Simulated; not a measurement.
Problem. Species: Db+. Configuration: [Rn] 5f14 6d3 7s1 (not the ground configuration). Method: scalar-relativistic Kohn-Sham, PBE, spin-polarised, spherical densities, finite nucleus; open shells are filled with parallel spins first (spin-orbit coupling, left out, can overturn this in heavy ions); Fermi nuclear charge, rms radius 5.96 fm (estimated from 0.836 A^(1/3) + 0.57 fm); computed with a radial shooting solver on a logarithmic mesh with Libxc functionals. Some entries of the table are withheld. Estimate them.

orbital,occ.,eigenvalue (eV),<r^2> (bohr^2),<r> (bohr)
1s up,1,-161635.8,0.0001756,0.01105
1s down,1,-161635.8,0.0001756,0.01105
2s up,1,-31906.23,0.002575,0.04635
2s down,1,-31906.17,0.002575,0.04635
2p up,3,-25009.90,0.002515,0.04520
2p down,3,-25009.84,0.002515,0.04520
3s up,1,-8391.465,0.01660,0.1202
3s down,1,-8391.451,0.01660,0.1202
3p up,3,-6531.104,0.01901,0.1279
3p down,3,-6531.090,0.01901,0.1279
3d up,5,-5240.533,0.01607,0.1173
3d down,5,-5240.500,0.01607,0.1173
4s up,1,-2305.992,0.07467,0.2572
4s down,1,-2305.947,0.07467,0.2572
4p up,3,-1702.013,0.09123,0.2835
4p down,3,-1701.971,0.09123,0.2835
4d up,5,-1210.104,0.09841,0.2927
4d down,5,-1210.053,0.09841,0.2927
4f up,7,-729.0983,0.09104,0.2805
4f down,7,-729.0530,0.09104,0.2805
5s up,1,-557.8322,0.2971,0.5155
5s down,1,-557.7316,0.2971,0.5155
5p up,3,-361.1377,0.3899,0.5894
5p down,3,-361.0549,0.3899,0.5894
5d up,5,-188.3433,0.5165,0.6747
5d down,5,-188.2586,0.5160,0.6745
6s up,1,-91.1236,1.384,1.113
6s down,1,-90.5054,1.369,1.108
6p up,3,-44.6093,2.272,1.420
6p down,3,-43.2508,2.218,1.404
5f up,7,-30.7119,0.9765,0.9029
5f down,7,-30.3698,0.9549,0.8948
7s up,1,-13.5998,9.443,2.902
7s down,0,-11.0547,9.588,2.921
6d up,3,-10.5879,6.364,(1)
6d down,0,-8.2047,6.287,(2)

Solution. 
(1) 6d up <r> (bohr): 2.331
(2) 6d down <r> (bohr): 2.311

The run behind this took 0.43 s of wall time on one thread (processor not recorded).
